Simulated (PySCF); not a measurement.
# Computed structure and properties of [Ra(H2O)]2+

System: [Ra(H2O)]2+ (singlet); start: template (C2v). Method: PySCF 2.14.0, RKS BP86, Ra CRENBL with ECP78, O def2-SVP, H def2-SVP; non-relativistic Hamiltonian with scalar-relativistic core potentials where named; density fitting; no spin-orbit coupling.

Input of the relaxation:

```python
mol = gto.M(atom='''
Ra     0.00000     0.00000    -0.21374
O      0.00000     0.00000     2.61626
H      0.77000    -0.00000     3.20626
H     -0.77000     0.00000     3.20626''',
    basis={'Ra': 'CRENBL', 'O': 'def2-SVP', 'H': 'def2-SVP'},
    ecp={'Ra': 'CRENBL'},
    charge=2, spin=0)
mf = dft.RKS(mol, xc='B88,P86')
mf.grids.atom_grid = (50, 194)
mf = mf.density_fit()  # fitting sets: Ra AutoAux, O def2-universal-JKFIT, H def2-universal-JKFIT
mf.conv_tol = 1e-08; mf.max_cycle = 55
mf.kernel(dm0)  # dm0: converged density of the start geometry
# quasi-Newton relaxation in Cartesian coordinates to a largest gradient under 0.00045 Eh/bohr, steps kept in the point group
```

Run from Python with OMP_NUM_THREADS=2; the lines above give its settings. Where DIIS fails, smearing, a level shift and second-order steps follow.
It took 7 s on 2 threads of Intel(R) Xeon(R) Platinum 8375C CPU @ 2.90GHz (Ice Lake) (shared host), from the converged density of the start.

Course of the relaxation:

```json
{"step": "0", "energy above end (eV)": "0.0539", "largest force component within the symmetry (eV/Å)": "1.462"}
{"step": "1", "energy above end (eV)": "0.0274", "largest force component within the symmetry (eV/Å)": "0.432"}
{"step": "2", "energy above end (eV)": "0.0118", "largest force component within the symmetry (eV/Å)": "0.284"}
{"step": "3", "energy above end (eV)": "0.0033", "largest force component within the symmetry (eV/Å)": "0.362"}
{"step": "4", "energy above end (eV)": "0.0005", "largest force component within the symmetry (eV/Å)": "0.175"}
{"step": "5", "energy above end (eV)": "0.0000", "largest force component within the symmetry (eV/Å)": "0.007"}
{"step": "6", "energy above end (eV)": "0.0000", "largest force component within the symmetry (eV/Å)": "0.001"}
```

Relaxed geometry (C2v):

```xyz
4

Ra    0.0000    0.0000   -0.1132
O     0.0000    0.0000    2.5653
H     0.7691    0.0000    3.1815
H    -0.7691    0.0000    3.1815
```

```json
{"contact": "Ra1–O2 (H2O)", "Å": "2.679"}
```

On the finer grid (75, 302):

| Quantity | Value |
| --- | --- |
| HOMO | -17.36 eV |
| LUMO | -11.15 eV |
| Dipole about the centre of mass | 2.53 D |
| Set of Mulliken populations of Ra1 outside the core potential | s 2.03, p 6.03, d 0.12 |
| D3(BJ) dispersion energy (not in the energies) | -0.120 eV |

```csv
atom,Mulliken (e),Löwdin (e),spin (e)
Ra1,1.82,1.76,0.00
O2,-0.35,-0.09,0.00
H3,0.27,0.16,0.00
H4,0.27,0.16,0.00
```

On the grid (50, 194), as all that follows. Harmonic modes: a minimum; lowest 276 cm⁻¹ (negative: unstable), highest 3651 cm⁻¹, zero-point energy 0.632 eV.

Taking off one H2O (charge 0, singlet; the rest: singlet) in vacuum, both parts rigid, costs 1.97 eV; the small basis without counterpoise inflates it. Parting with an electron moved from the ligand to the metal can be far cheaper, even downhill.

Rigid scan of H2O along the line from its metal:

```tsv
distance to O2 (Å)	energy (eV)
2.38	0.326
2.48	0.125
2.58	0.027
2.68	0.000
2.78	0.020
2.88	0.072
3.08	0.223
```

One start shape was tried, so this needn't be the lowest isomer.
